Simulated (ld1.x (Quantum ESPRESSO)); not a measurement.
# PBEsol ultrasoft dataset for germanium, scalar-relativistic all-electron reference.

The input file (ld1.x (Quantum ESPRESSO) 7.5):

```
&input
   title='Ge', zed=32., rel=1, dft='PBESOL', iswitch=3,
   config='[Ar] 3d10 4s2 4p2 4d-2',
   nld=3, rlderiv=2.85, eminld=-3.0, emaxld=5.0, deld=0.02
 /
 &inputp
   pseudotype=3, tm=.true., lloc=-1, rcloc=1.50,
   nlcc=.true., new_core_ps=.true.,
   file_pseudopw='Ge.UPF', file_wfcaegen='ae.wfc', file_wfcncgen='nc.wfc', file_beta='beta', file_chi='chi', file_wfcusgen='us.wfc'
 /
5
4S  1  0   2.00   0.00  1.25  1.70  0.0
4S  1  0   0.00  -0.55  1.25  1.70  0.0
4P  2  1   2.00   0.00  2.10  2.60  0.0
4P  2  1   0.00   2.40  2.10  2.60  0.0
4D  3  2  -2.00   0.15  1.90  2.45  0.0
 &test
   configts(1)='4s2 4p2'
 /
```

Command:

```bash
ld1.x < Ge.in > Ge.out
```

Resulting log (shortened: banner, matrices, multipoles, cross overlaps and the repeated all-electron block are left out):

```
Program LD1 v.7.5

     !!!!!!!!!!!!!!!!!!! WARNING !!!!!!!!!!!!!!!!!!!!!!!
     Message from routine ld1_readin:
     US requires at least two energies per channel 4D
     !!!!!!!!!!!!!!!!!!!!!!!!!!!!!!!!!!!!!!!!!!!!!!!!!!!
     --------------------------- All-electron run ----------------------------

     Ge
     scalar relativistic calculation

     atomic number is 32.00
     dft =PBESOL   lsd =0 sic =0 latt =0  beta=0.20 tr2=1.0E-14
     Exchange-correlation= PBESOL
                           (   1   4  10   8   0   0   0)
     mesh =1207 r(mesh) = 100.41023 a.u. xmin = -7.00 dx = 0.01250
     1 Ry =  13.60569312 eV, c = 137.03599908

     n l     nl                  e(Ry)          e(Ha)          e(eV)
     1 0     1S 1( 2.00)      -804.9585      -402.4792    -10952.0180
     2 0     2S 1( 2.00)      -100.7399       -50.3699     -1370.6359
     2 1     2P 1( 6.00)       -88.0571       -44.0285     -1198.0777
     3 0     3S 1( 2.00)       -12.3563        -6.1782      -168.1161
     3 1     3P 1( 6.00)        -8.4836        -4.2418      -115.4256
     3 2     3D 1(10.00)        -2.1544        -1.0772       -29.3123
     4 0     4S 1( 2.00)        -0.8631        -0.4316       -11.7433
     4 1     4P 1( 2.00)        -0.2864        -0.1432        -3.8968

     final scf error:  9.8E-15 reached in  36 iterations

     Etot =   -4194.589934 Ry,   -2097.294967 Ha,  -57070.303424 eV

     Ekin =    4270.140783 Ry,    2135.070392 Ha,   58098.225088 eV
     Encl =  -10112.824798 Ry,   -5056.412399 Ha, -137591.990814 eV
     Eh   =    1803.960466 Ry,     901.980233 Ha,   24544.132508 eV
     Exc  =    -155.866385 Ry,     -77.933193 Ha,   -2120.670205 eV

     normalization and overlap integrals

     s(1S/1S) =  1.000000  <r> =   0.0470  <r2> =    0.0030  r(max) =   0.0309
     s(2S/2S) =  1.000000  <r> =   0.2102  <r2> =    0.0521  r(max) =   0.1754
     s(2P/2P) =  1.000000  <r> =   0.1838  <r2> =    0.0414  r(max) =   0.1418
     s(3S/3S) =  1.000000  <r> =   0.6247  <r2> =    0.4503  r(max) =   0.5402
     s(3P/3P) =  1.000000  <r> =   0.6474  <r2> =    0.4936  r(max) =   0.5402
     s(3D/3D) =  1.000000  <r> =   0.7368  <r2> =    0.6976  r(max) =   0.5012
     s(4S/4S) =  1.000000  <r> =   2.1153  <r2> =    5.1783  r(max) =   1.7494
     s(4P/4P) =  1.000000  <r> =   2.8834  <r2> =    9.9356  r(max) =   2.2184

     ------------------------ End of All-electron run ------------------------

     --------------------- Generating US pseudopotential ---------------------

      Generating local potential from pseudized AE potential:
      Matching radius rcloc =   1.5000

      Local pseudo, rcloc= 1.506 Estimated cut-off energy=    10.80 Ry

      Computing core charge for nlcc:

       r > 1.38 : true rho core
      Core charge pseudized with two Bessel functions
      Integrated core pseudo-charge :   8.87

      Wfc   4S  rcut= 1.264  Using Troullier-Martins method
      Wfc-us  4S rcutus= 1.706  Estimated cut-off energy=    15.15 Ry

      Wfc   4S  rcut= 1.264  Using Troullier-Martins method
      Wfc-us  4S rcutus= 1.706  Estimated cut-off energy=    15.60 Ry

      Wfc   4P  rcut= 2.084  Using Troullier-Martins method
      Wfc-us  4P rcutus= 2.610  Estimated cut-off energy=    11.26 Ry

      Wfc   4P  rcut= 2.084  Using Troullier-Martins method
      Wfc-us  4P rcutus= 2.610  Estimated cut-off energy=    22.51 Ry

      Wfc   4D  rcut= 1.886  Using Troullier-Martins method
      Wfc-us  4D rcutus= 2.421  Estimated cut-off energy=    17.70 Ry

     ------------------- End of pseudopotential generation -------------------

     Computing logarithmic derivative in   2.86633
     Computing logarithmic derivative in   2.86633
     Computing the partial wave expansion
     R is outside the sphere for l=    0 j= 0.00
     R is outside the sphere for l=    0 j= 0.00
     R is outside the sphere for l=    1 j= 0.00
     R is outside the sphere for l=    1 j= 0.00
     R is outside the sphere for l=    2 j= 0.00

     ---------------------- Testing the pseudopotential ----------------------

     Ge
     scalar relativistic calculation

     atomic number is 32.00   valence charge is  4.00
     dft =PBESOL   lsd =0 sic =0 latt =0  beta=0.20 tr2=1.0E-14
     mesh =1207 r(mesh) = 100.41023 xmin = -7.00 dx = 0.01250

     n l     nl             e AE (Ry)        e PS (Ry)    De AE-PS (Ry)
     1 0     4S   1( 2.00)       -0.86312       -0.86312        0.00000
     2 1     4P   1( 2.00)       -0.28641       -0.28641        0.00000

     eps = 1.2E-15  iter =  3

     Etot =   -4194.589934 Ry,   -2097.294967 Ha,  -57070.303424 eV
     Etotps =   -22.425311 Ry,     -11.212655 Ha,    -305.111897 eV

     Ekin =       2.707073 Ry,       1.353537 Ha,      36.831609 eV
     Encl =     -15.598339 Ry,      -7.799170 Ha,    -212.226215 eV
     Ehrt =       5.835097 Ry,       2.917549 Ha,      79.390543 eV
     Ecxc =     -17.296444 Ry,      -8.648222 Ha,    -235.330108 eV
     (Ecc =     -14.728408 Ry,      -7.364204 Ha,    -200.390202 eV)
     Epseu=       1.927302 Ry,       0.963651 Ha,      26.222274 eV

     ---------------------- End of pseudopotential test ----------------------
```

Generation and configuration tests took about 1.3 s on one core of a shared server CPU.

Transferability test of the new file with ld1.x, input:

```
&input
   title='Ge', zed=32., rel=1, dft='PBESOL', iswitch=2,
   config='[Ar] 3d10 4s2 4p2 4d-2'
 /
 &test
   file_pseudo='Ge.UPF', nconf=8,
   configts(1)='4s2 4p2',
   configts(2)='4s2 4p1',
   configts(3)='4s2 4p0',
   configts(4)='4s1 4p0',
   configts(5)='4s0 4p4',
   configts(6)='4s1 4p3',
   configts(7)='4s2 4p1.5',
   configts(8)='4s1 4p2'
 /
```

```bash
ld1.x < Ge.test.in > Ge.test.out
```

Pseudopotential blocks of its output, shortened (energy terms left out):

```
     ---------------------- Testing the pseudopotential ----------------------

     n l     nl             e AE (Ry)        e PS (Ry)    De AE-PS (Ry)
     1 0     4S   1( 2.00)       -0.86312       -0.86312        0.00000
     2 1     4P   1( 2.00)       -0.28641       -0.28641        0.00000

     eps = 1.3E-15  iter =  3

     Etot =   -4194.589934 Ry,   -2097.294967 Ha,  -57070.303424 eV
     Etotps =   -22.425311 Ry,     -11.212655 Ha,    -305.111897 eV

     ---------------------- End of pseudopotential test ----------------------

          ---------------------- Testing the pseudopotential ----------------------

     n l     nl             e AE (Ry)        e PS (Ry)    De AE-PS (Ry)
     1 0     4S   1( 2.00)       -1.46208       -1.48260        0.02052  !
     2 1     4P   1( 1.00)       -0.82733       -0.83417        0.00683  !

     eps = 8.4E-15  iter = 10

     Etot =   -4194.042153 Ry,   -2097.021076 Ha,  -57062.850477 eV
     Etotps =   -21.869176 Ry,     -10.934588 Ha,    -297.545298 eV
     dEtot_ae =       0.547781 Ry
     dEtot_ps =       0.556135 Ry,   Delta E=      -0.008353 Ry

     ---------------------- End of pseudopotential test ----------------------

          ---------------------- Testing the pseudopotential ----------------------

     n l     nl             e AE (Ry)        e PS (Ry)    De AE-PS (Ry)
     1 0     4S   1( 2.00)       -2.15220       -2.16045        0.00826  !
     2 1     4P   1( 0.00)       -1.45534       -1.43394       -0.02140  !

     eps = 3.0E-16  iter =  6

     Etot =   -4192.906700 Ry,   -2096.453350 Ha,  -57047.401848 eV
     Etotps =   -20.738449 Ry,     -10.369225 Ha,    -282.160975 eV
     dEtot_ae =       1.683235 Ry
     dEtot_ps =       1.686862 Ry,   Delta E=      -0.003627 Ry

     ---------------------- End of pseudopotential test ----------------------

          ---------------------- Testing the pseudopotential ----------------------

     n l     nl             e AE (Ry)        e PS (Ry)    De AE-PS (Ry)
     1 0     4S   1( 1.00)       -2.96839       -2.99713        0.02874  !
     2 1     4P   1( 0.00)       -2.20180       -2.15836       -0.04344  !

     eps = 6.7E-15  iter =  5

     Etot =   -4190.349829 Ry,   -2095.174914 Ha,  -57012.613850 eV
     Etotps =   -18.163850 Ry,      -9.081925 Ha,    -247.131770 eV
     dEtot_ae =       4.240105 Ry
     dEtot_ps =       4.261461 Ry,   Delta E=      -0.021355 Ry

     ---------------------- End of pseudopotential test ----------------------
```

The test run then stopped with an error in chargeps: “negative rho”.
